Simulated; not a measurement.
CnHm (charge +1): r2SCAN-D4/def2-TZVP single points on relaxed structures, gas phase. Each cluster is the lowest isomer that a short search found in that spin, judged at the geometry's level, and lower ones may exist. HOMO and LUMO are taken over both spins. Singlets are spin-restricted. The spins of the ions were chosen, not always searched. A dash marks a value that wasn't run or was left out as unsound. The structures are stationary points that may keep the symmetry of their start. Remarks come from the PBE and PBE0 runs and from stability tests at other levels; not every state was tested.

(1) Estimate the order by vertical EA (eV), lowest first.
A. C2H3⁺ (singlet)
B. C4H5⁺ (singlet)
C. C4H2⁺ (doublet; reduced ion singlet)

(1) B (5.06), A (8.53), C (9.61).

In full:

| species | atoms | state | geometry | HOMO (eV) | LUMO (eV) | gap (eV) | vertical EA (eV) | lowest of the spins relaxed | point group (within 0.1 Å) | remarks |
| --- | --- | --- | --- | --- | --- | --- | --- | --- | --- | --- |
| C2H3⁺ | 5 | singlet | PBE0-D4/def2-TZVP | -15.86 | -11.91 | 3.94 | 8.53 | singlet, of singlet/triplet/quintet | C2v | – |
| C4H2⁺ | 6 | doublet; reduced ion singlet | PBE-D4/def2-TZVP | -13.46 | -12.58 | 0.88 | 9.61 | – | D∞h | – |
| C4H5⁺ | 9 | singlet | PBE-D4/def2-SVP | -14.58 | -8.03 | 6.55 | 5.06 | – | – | – |
| C7H5⁺ | 12 | singlet | r2SCAN-D4/def2-SVP | -11.88 | -9.09 | 2.79 | – | – | C2v | restricted SCF unstable in HF |

The gap (eV) runs from 0.88 (C4H2⁺) to 6.55 (C4H5⁺). It alternates from one size to the next. The vertical EA (eV) runs from 5.06 (C4H5⁺) to 9.61 (C4H2⁺).

Wall time of the runs, where recorded: r2SCAN-D4/def2-TZVP single point (10 runs, 5 to 12 atoms), 0.6 to 4.4 s each; PBE-D4/def2-SVP relaxation (9 atoms), 1.8 s; PBE0-D4/def2-TZVP relaxation (5 atoms), 2 s; PBE0-D4/def2-TZVP single point (4 runs, 5 to 12 atoms), 0.35 to 4.3 s each; r2SCAN-D4/def2-SVP relaxation (12 atoms), 6 s; PBE-D4/def2-TZVP relaxation (6 atoms), 10 s. They ran on 4 threads of Arm Neoverse V2. Each time covers all that its run computed. The hosts were shared, and the program was a development build.
